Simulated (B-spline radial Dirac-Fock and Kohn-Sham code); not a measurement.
# Binding energies of Po⁴⁺

System: Po⁴⁺, configuration [Xe] 4f14 5d9 6s2 6p1 (not the ground configuration); nuclear rms radius 5.5628 fm (A = 209).

Input of the calculation (task.json; shells as n, l, electrons):

```json
{"items": [{
  "Z": 84,
  "q": 4,
  "cfg": [[1, 0, 2], [2, 0, 2], [2, 1, 6], [3, 0, 2], [3, 1, 6], [3, 2, 10], [4, 0, 2], [4, 1, 6], [4, 2, 10], [4, 3, 14], [5, 0, 2], [5, 1, 6], [5, 2, 9], [6, 0, 2], [6, 1, 1]],
  "A": 209,
  "rrms": 5.5628,
  "do": ["binding"]
}]}
```

Launch: `python xray_run.py task.json out`

Model: ΔSCF Dirac-Fock with Breit, self-energy and vacuum polarisation, finite nucleus, configuration average. Program: a radial B-spline solver. Electron correlation is not included. Energies are counted from the vacuum level. Subshells whose hole state is unreliable or did not converge are left out.

All terms are in eV, carry their sign (relaxation lowers the binding energy) and add up to the binding energy; ⟨r⟩ is the mean radius of the orbital in the initial state.

```tsv
subshell	−ε (Koopmans)	relaxation	Breit	QED	binding energy	⟨r⟩ (bohr)
K	93785.8	-95.31	-350.63	-185.82	93154.0	0.016
L1	17120.5	-56.50	-41.45	-29.04	16993.5	0.065
L2	16428.7	-61.71	-68.60	-1.13	16297.3	0.053
L3	13968.8	-57.16	-39.02	-3.38	13869.2	0.062
M1	4266.0	-31.02	-7.82	-6.80	4220.4	0.168
M2	3954.7	-32.38	-13.36	-0.44	3908.6	0.159
M3	3395.3	-29.88	-7.01	-0.87	3357.5	0.175
M4	2892.8	-33.19	-5.83	0.51	2854.2	0.152
N1	1069.9	-12.69	-1.64	-1.72	1053.8	0.370
N2	932.9	-12.73	-2.91	-0.07	917.2	0.371
N3	792.3	-11.35	-1.29	-0.18	779.5	0.404
N4	569.9	-11.34	-0.83	0.15	557.8	0.407
N6	252.5	-11.14	0.14	0.12	241.7	0.424
N7	246.4	-10.92	0.33	0.10	235.9	0.430
O1	244.3	-3.32	-0.29	-0.36	240.3	0.814
O2	193.3	-3.08	-0.50	0.01	189.8	0.864
O3	165.1	-2.56	-0.17	-0.01	162.3	0.943
O4,5	88.41	-1.83	0.00	0.03	86.61	1.147
P1	60.50	-0.36	-0.05	-0.07	60.03	1.879
P2,3	46.27	-0.19	-0.04	0.00	46.04	2.286
```

For the deepest level, K (1s), the Breit terms make up -0.376 % of the binding energy, QED -0.199 % and orbital relaxation -0.102 %.
